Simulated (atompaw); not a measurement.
# Building the PAW (atompaw) potential for thulium (PBE, scalar-relativistic).

```
Element                 : thulium
Generator               : atompaw 4.2.0.5
Type                    : PAW
Functional              : PBE
Relativity              : scalar-relativistic
Frozen core             : [Kr]
Valence charge          : 33
Reference configuration : 4d10 4f13 5s2 5p6 5d0 6s1 6p1
Partial waves           : 5s (bound): rc 1.85 bohr; 6s (bound): rc 2.30 bohr; 5p (bound): rc 2.25 bohr; 6p (bound): rc 1.36 bohr; 4d (bound): rc 0.95 bohr; 5d (bound, empty): rc 2.30 bohr; 4f (bound): rc 0.75 bohr; 4f channel at 0.3 Ry: rc 0.75 bohr
Local potential         : bessel scheme, radius 1.95 bohr
Core correction         : smooth core density matched at 1.90 bohr
Augmentation charge     : besselshape compensation charge, radius 1.70 bohr; PAW radius 2.30 bohr; waves and projectors: custom polynom vanderbiltortho
```

All-electron outer shells of the reference configuration (PBE, scalar-relativistic, ld1.x):

```
shell  level (eV)  outermost node (bohr)  outermost maximum (bohr)
   4s     -444.39                   0.26                      0.46
   4p     -327.83                   0.26                      0.49
   4d     -173.14                   0.24                      0.50
   5s      -54.98                   0.59                      1.10
   5p      -28.49                   0.63                      1.26
   6s       -4.75                   1.49                      3.25
   4f       -4.64                      –                      0.50
   5d       -1.86                   0.72                      2.02
   6p       -1.79                   1.83                      4.55
```

Problem. Estimate the cutoffs (Ry, on a coarse ladder) from which the occupation-weighted sum of valence levels, in a spherical-Bessel basis at the reference potential, stays within 10 and 1 mRy of its value at 400 Ry.

Solution. over 300 Ry and over 300 Ry.

Problem. What does a ghost test show?

Solution. No extra level below or beside the all-electron valence levels (s, p, d, f tested).

Problem. Is the overlap operator S = 1 + Σ q|β⟩⟨β| positive definite (Bessel basis up to 400 Ry)?

Solution. Yes: its lowest eigenvalue is 0.45 (p channel).

Problem. Which valence shell sets the plane-wave cutoff?

Solution. 4f: its level needs over 300 Ry to come within 1 mRy, against 200 Ry for 4d.

Time and hardware: the atompaw run behind this needed 74 s of wall time on one thread (processor not recorded).
